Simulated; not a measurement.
# Molecular dynamics of ClF2HSi

Input:

```yaml
crystal:
  periodic: [false, false, false]
  atoms:
    - { symbol: Si, position_ang: [0.025917, 0.0, 0.028038] }
    - { symbol: Cl, position_ang: [-0.022793, 0.0, 2.052806] }
    - { symbol: H, position_ang: [1.386188, 0.0, -0.492305] }
    - { symbol: F, position_ang: [-0.755156, 1.28296, -0.501869] }
    - { symbol: F, position_ang: [-0.755156, -1.28296, -0.501869] }
basis:
  gaussian: { orbitals: def2-SVP }
hamiltonian:
  xc: { name: BHLYP }
  dispersion: d4
md:
  timestep: 1.0
  n_steps: 500
  ensemble: nvt_langevin
  temperature: 1500.0
  initial_velocities: maxwell_boltzmann
  seed: 700318
  friction: 0.02
```

Command:

```bash
$ dft run input.yaml --threads 1 --pin off --max-ram 2048MiB --backend cpu --events-out ev --progress --plain --runs-dir out
```

It starts from a relaxed structure.

Output, in part (step lines, the closing report, with atoms numbered from 0):

```
md step     0: t =     0.00 fs  T =  1200.0 K  F+E_penalty+E_count = -25842.36799888 eV  E_kin = 0.775560 eV  (24 SCF iters)
[... lines left out ...]
Total energy: -25841.83867627 eV, -949.6700551256 hartree
Atom 0 at     0.118766    -0.306185     0.013848 Å, force    -0.976768     0.549414     3.050243 eV/Å
Atom 1 at     0.379256     1.221891     1.457017 Å, force    -0.327368    -0.320701    -1.396923 eV/Å
Atom 2 at     0.950010    -0.023763    -1.178256 Å, force    -0.561317    -0.474793     0.235024 eV/Å
Atom 3 at    -1.465559    -0.647606    -0.140949 Å, force     1.270961     0.714241    -0.766098 eV/Å
Atom 4 at     0.506800    -1.481568     1.039590 Å, force     0.594492    -0.468161    -1.122246 eV/Å
Dipole moment:     0.236388     0.054146    -0.567225 e Å
```

The steps, from the saved trajectory:

```tsv
time (fs)	T (K)	potential energy less start (eV)
0	1200	0.000
16	920	0.402
32	324	0.845
48	1778	0.657
64	2395	0.355
80	1278	1.004
96	1462	1.100
112	1746	0.784
128	2082	0.303
144	2552	0.551
160	1338	1.178
176	2409	0.818
192	1995	1.012
208	1884	1.020
224	1350	0.978
240	895	1.422
256	987	1.034
272	981	0.451
288	1191	0.489
304	1757	0.231
320	1817	0.454
336	2125	0.726
352	1309	0.800
368	990	1.075
384	1231	0.791
400	3066	0.568
416	2450	0.694
432	1676	0.588
448	781	0.753
464	782	0.432
480	2141	0.229
496	597	0.869
```

The run went to its last step. A run of 0.5 ps of so small a system gives no equilibrium averages.

The same pairs are bonded in the first frame and the last. Pairs count as bonded within 1.25 times the sum of covalent radii (0.12 Å more for H–H).

Last frame:

```xyz
5
Properties=species:S:1:pos:R:3
Si 0.119 -0.306 0.014
Cl 0.379 1.222 1.457
H 0.950 -0.024 -1.178
F -1.466 -0.648 -0.141
F 0.507 -1.482 1.040
```

The run took 18 min on 1 thread of Arm Neoverse V1, with other jobs on the host, peak memory 0.13 GiB.
